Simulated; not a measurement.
The numbers below are computed, except where a source is named.
Sn5+, configuration [Kr] 4d8 5s1 (not the ground configuration). Level of theory: scalar-relativistic Kohn-Sham, r2SCAN, spin-polarised, spherical densities, finite nucleus; open shells are filled with parallel spins first (spin-orbit coupling, left out, can overturn this in heavy ions); meta-GGA in the generalised Kohn-Sham scheme; Fermi nuclear charge, rms radius 4.6519 fm (a radial shooting solver on a logarithmic mesh with Libxc functionals).

Unscreened Slater integrals over Kohn-Sham orbitals (cm^-1). They are taken over the spin-up orbitals.

integral    value
F0(5s,5s)  104660
F0(5s,4d)  125570
G2(5s,4d)   17756
F0(5s,4p)  128680
G1(5s,4p)   10484
F0(5s,4s)  129900
G0(5s,4s)  7217.3
F0(4d,4d)  194690
F2(4d,4d)   99233
F4(4d,4d)   65936
F0(4d,4p)  208840
F2(4d,4p)  106520
G1(4d,4p)  135380
G3(4d,4p)   83921
F0(4d,4s)  214730
G2(4d,4s)  102820
F0(4p,4p)  226740
F2(4p,4p)  119580
F0(4p,4s)  234370
G1(4p,4s)  159940
F0(4s,4s)  242970

Derived for the open shells (J is the average intra-shell exchange parameter used in DFT+U). 4d: Racah B = F2/49 - 5 F4/441 = 1278 cm^-1, C = 35 F4/441 = 5233 cm^-1, C/B = 4.10, F4/F2 = 0.664, J = (F2 + F4)/14 = 11800 cm^-1.

The calculation behind this needed 0.31 s of wall time on one thread (processor not recorded).
